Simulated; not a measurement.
Reactions of CH$_{6}$BN, SMILES `BNC`.

Gas-phase electronic energies from the program, PBE0-D4/def2-TZVP geometries. CBS: MP2 limit from def2 TZ/QZ plus the TZ coupled-cluster correction, frozen cores. This one scheme is used for every species, atoms too. DFT in def2-TZVPP. No spin–orbit coupling; open shells (•) take unrestricted orbitals. Spin–orbit coupling would lower the free atoms: a little for B, C. Bonds to Ga, Ge are less sure, by a few kJ/mol each and by 10 to 20 or more in all where they break to atoms, as the def2 sets lack core-valence functions. Scalar relativity is left out up to krypton. One conformer a species, not always the lowest.

| reaction | CCSD(T)/CBS(def2) (kcal/mol) |
| --- | --- |
| `BNC` → H• + `B[N]C`• | ? |
| `BNC` → B• + C• + 6 H• + N• | ? |
| `BNC` + `CC[SiH2]C` → `CCBNC` + `C[SiH3]` | -1.1 |
| `BNC` + `[F][GeH2][GaH2]` → `[BH2][GaH2]` + `C[NH][GeH2][F]` | ? |
| `BNC` + `C=C=C=C` → `BC=C=C=C` + CH₃NH₂ | 29.0 |
| `BNC` → BH₃ + `C=N` | 68.2 |
| `BNC` + `C=CS` → `BSC=C` + CH₃NH₂ | 11.5 |
| `BNC` + `[AlH2][SH]` → `B[S][AlH2]` + CH₃NH₂ | 18.0 |
| `BNC` + `C[SiH](F)N[SiH3]` → `CNBF` + `C[SiH2]N[SiH3]` | 7.5 |
| `BNC` + `C[O][GeH]([OH])[Cl]` → `C[O][GeH]([Cl])[O]C` + `BN` | 5.8 |

Q: Fill in the missing values. (Estimate.)

A: Computed: `BNC` → H• + `B[N]C`•: +116.7 kcal/mol; `BNC` → B• + C• + 6 H• + N•: +787.8 kcal/mol; `BNC` + `[F][GeH2][GaH2]` → `[BH2][GaH2]` + `C[NH][GeH2][F]`: +41.7 kcal/mol.

Largest T1 diagnostic: 0.024, for `B[N]C`•.

Wall-clock times of runs on species here (4 to 15 atoms): PBE0-D4/def2-TZVPP single point (23 runs), 0.45 to 6.5 s each on 2 to 4 threads, plus one NVIDIA H100 GPU for one of the runs; PBE0-D4/def2-TZVP vibrational analysis (20 runs), 3.5 s to 3.1 min each on 2 to 4 threads. They ran on various AMD EPYC, Arm Neoverse and Intel Xeon processors (where recorded). Some hosts and some GPUs were shared with other jobs. The program was a development build.
